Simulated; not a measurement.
A set of 12 reactions (group exchange), with CCSD(T)/CBS values in kJ/mol:

| reaction | ΔE |
| --- | --- |
| `FCOC(F)(F)F` + `CF` → `FCCOC(F)(F)F` + H–F | -42.3 |
| `F[SiH]1C=N1` + `C/N=C/O` → `O[Si]1(F)C=N1` + `C=NC` | -112.7 |
| `N[Si](Cl)(Cl)[Si](N)(Cl)Cl` + `N[SiH2]F` → `N[SiH](F)[Si](N)(Cl)Cl` + `N[SiH](Cl)Cl` | 3.1 |
| `CC(F)BF` + `[NH2][AlH][CH]=O` → `[CH3][Al]([NH2])[CH]=O` + `FBCF` | -33.3 |
| `FC(F)(F)[TeH]` + `C#CC` → `C#CC[TeH]` + `FC(F)F` | -25.4 |
| `[CH3][AlH][BH]O` + BH₃ → `[BH2][AlH][BH]O` + CH₄ | 10.7 |
| `O[SiH](F)[SeH]` + `CC1CO1` → `C[SiH](O)F` + `[SeH]C1CO1` | 80.6 |
| `C[SiH](Cl)[GeH3]` + `C#N` → `C[SiH]([GeH3])C#N` + HCl | 53.6 |
| `N[SiH2]O[Si](N)(O)O` + `[InH3]` → `N[SiH2][InH2]` + `N[Si](O)(O)O` | 106.9 |
| `BB(F)/C=C/C` + `BC` → `BCB(B)F` + `C=CC` | 4.0 |
| `[F][GeH]([SH])[Cl]` + `ClC(Br)Br` → `[F][Ge]([SH])([Cl])[Cl]` + `BrCBr` | -151.3 |
| `BC(C)=O` + `CNCCN` → `BNCCN` + `CC(C)=O` | -215.0 |

Isolated molecules relaxed with PBE0-D4/def2-TZVP; ΔE leaves out vibrations. CCSD(T)/CBS is the MP2 limit (def2-TZVPP, def2-QZVPP) plus CCSD(T) − MP2 in def2-TZVPP, frozen cores. This one scheme is used for every species. Double bonds are as drawn, so ΔE can hold a change between cis and trans. Functionals use def2-TZVPP. B3LYP here is the variant with VWN-RPA as its local correlation; programs differ in this. Elements past krypton have def2 core potentials. For Br, Ge, In, Se, Te outer-core shells are correlated without core-valence functions, which leaves a few kJ/mol of doubt a bond. Scalar relativity is left out up to krypton. One conformer a species, not always the lowest. Close contacts that the SMILES don't draw, and that count in the energies: O···B 1.75 Å in `BC(C)=O`.

(1) Give the mean, mean absolute and largest difference (level minus CCSD(T)/CBS, kJ/mol) for: PBE-D4, PBE0-D4, B3LYP-D4, ωB97X-V, ωB97M-V, B2PLYP, r2SCAN, PBE0, B3LYP, HF/def2-TZVPP, CCSD/def2-TZVPP, MP2/def2-QZVPP, HF/CBS(def2), CCSD/CBS(def2). (An estimate is asked.)

The largest T1 diagnostic in the set is 0.017, for `BC(C)=O` (customary mark 0.02).

CCSD(T)/CBS is a level of theory with its own doubt, and the functionals carry their triple-zeta basis error, so these figures describe this set and don't rank the functionals.

Answers

(1) Computed: 
```json
{"level": "PBE-D4", "mean": "3.0", "mean absolute": "9.3", "largest": "28.1"}
{"level": "PBE0-D4", "mean": "1.6", "mean absolute": "5.5", "largest": "19.0"}
{"level": "B3LYP-D4", "mean": "2.4", "mean absolute": "4.8", "largest": "14.9"}
{"level": "ωB97X-V", "mean": "3.5", "mean absolute": "4.9", "largest": "13.3"}
{"level": "ωB97M-V", "mean": "3.0", "mean absolute": "4.3", "largest": "10.6"}
{"level": "B2PLYP", "mean": "1.2", "mean absolute": "3.6", "largest": "13.6"}
{"level": "r2SCAN", "mean": "2.9", "mean absolute": "5.8", "largest": "15.9"}
{"level": "PBE0", "mean": "1.1", "mean absolute": "7.0", "largest": "20.2"}
{"level": "B3LYP", "mean": "1.5", "mean absolute": "6.4", "largest": "20.8"}
{"level": "HF/def2-TZVPP", "mean": "-0.1", "mean absolute": "10.6", "largest": "24.6"}
{"level": "CCSD/def2-TZVPP", "mean": "-1.0", "mean absolute": "3.3", "largest": "-8.2"}
{"level": "MP2/def2-QZVPP", "mean": "0.0", "mean absolute": "2.8", "largest": "8.7"}
{"level": "HF/CBS(def2)", "mean": "0.0", "mean absolute": "10.8", "largest": "24.7"}
{"level": "CCSD/CBS(def2)", "mean": "-0.8", "mean absolute": "1.5", "largest": "-4.2"}
```

Wall-clock times of runs on species here (2 to 15 atoms): PBE-D4/def2-TZVPP single point (48 runs), 0.2 to 4.6 s each on 2 to 4 threads, plus one NVIDIA H100 GPU for 4 of the runs; B3LYP-D4/def2-TZVPP single point (48 runs), 0.25 to 7 s each on 2 to 4 threads, plus one NVIDIA H100 GPU for 4 of the runs; wB97X-V/def2-TZVPP single point (48 runs), 0.4 to 14 s each on 2 to 4 threads, plus one NVIDIA H100 GPU for 4 of the runs; wB97M-V/def2-TZVPP single point (48 runs), 0.55 to 19 s each on 2 to 4 threads, plus one NVIDIA H100 GPU for 4 of the runs; PBE0-D4/def2-TZVP relaxation (48 runs), 0.65 s to 4.4 min each on 2 to 4 threads, plus one NVIDIA H100 GPU for 4 of the runs; PBE0-D4/def2-TZVP vibrational analysis (40 runs), 1.2 s to 5.5 min each on 2 to 4 threads. They ran on various AMD EPYC, Arm Neoverse and Intel Xeon processors (where recorded). Some hosts and some GPUs were shared, and the program was a development build.
